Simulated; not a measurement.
The gradient vanishes at this geometry of [GeCl4]+.

```xyz
5

Cl    -0.2319    -1.5810    -1.7482
Ge    -0.4315    -0.3137     0.1955
Cl     1.6717    -0.9737     0.0016
Cl    -0.5609     1.7812    -0.5051
Cl    -0.4475     1.0871     2.0562
```
Charge +1, spin multiplicity 4.

**Question.** Is this stationary point a minimum or a saddle point for PBE0/def2-TZVP, unrestricted as run? Give the evidence from the Hessian.

**Answer.** Minimum. Vibrational wavenumbers (cm⁻¹): 68, 86, 121, 192, 212, 237 (the lowest ones). At this level the state lies 3.00 eV above the end found at multiplicity 2. At this point <S²> = 3.76.
